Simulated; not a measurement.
Reactions of CH₆AlBO (`C[BH][AlH][OH]`).

Isolated molecules relaxed with PBE0-D4/def2-TZVP; ΔE leaves out vibrations. CCSD(T)/CBS adds triple-zeta CCSD(T) − MP2 to the extrapolated MP2 energy (def2 sets, frozen cores). This one scheme is used for every species. Functionals use def2-TZVPP. def2 core potentials past Kr. For Se, Te outer-core shells are correlated without core-valence functions, which leaves a few kJ/mol of doubt a bond. Scalar relativity is left out up to krypton. Each species was taken in one conformer, which may not be the lowest.

```
                                                                     reaction  PBE-D4 (eV)  B2PLYP (eV)
                   `C[BH][AlH][OH]` + `CC(C)S` → `CSC(C)C` + `[BH2][AlH][OH]`         0.61         0.58
          `C[BH][AlH][OH]` + `C=CS[SiH2]C` → `CBS[SiH2]C` + `C=[CH][AlH][OH]`        -1.75        -1.87
                       `C[BH][AlH][OH]` + `[AlH3]` → `C[BH][AlH][AlH2]` + H₂O         1.12         1.46
                             `C[BH][AlH][OH]` + NH₃ → `[NH2][AlH][OH]` + `BC`        -1.16        -1.38
     `C[BH][AlH][OH]` + `NB1[SiH2]B1F` → `C[BH][Al]([OH])[F]` + `NB1B[SiH2]1`        -1.34        -1.51
                           `C[BH][AlH][OH]` + H₂Te → `CB[TeH]` + `[OH][AlH2]`        -1.15        -1.17
`C[BH][AlH][OH]` + `[NH2][AlH][AlH2]` → `C[BH][AlH][AlH2]` + `[NH2][AlH][OH]`        -0.05        -0.01
                        `C[BH][AlH][OH]` + `C[SeH]` → `C[Se][AlH][OH]` + `BC`        -1.48        -1.58
                  `C[BH][AlH][OH]` + dimethylamine → `CBN(C)C` + `[OH][AlH2]`        -1.88        -1.96
            `C[BH][AlH][OH]` + `C[SiH2]C=N` → `N=[CH][AlH][OH]` + `CB[SiH2]C`        -0.17        -0.16
```

Task: Give the CCSD(T)/CBS values in the same order. (Estimate.)

Result: Computed: 0.54, -1.87, 1.35, -1.32, -1.53, -1.20, -0.01, -1.60, -1.94, -0.16 eV.

Largest T1 diagnostic: 0.016, for `NB1[SiH2]B1F`.

Wall-clock times of runs on species here (3 to 15 atoms): PBE-D4/def2-TZVPP single point (27 runs), 0.25 to 11 s each on 2 to 4 threads; PBE0-D4/def2-TZVP vibrational analysis (25 runs), 0.8 s to 6.6 min each on 2 to 4 threads, plus one NVIDIA H100 GPU for one of the runs. They ran on various AMD EPYC, Arm Neoverse and Intel Xeon processors (where recorded). Some hosts and some GPUs were shared, and the program was a development build.
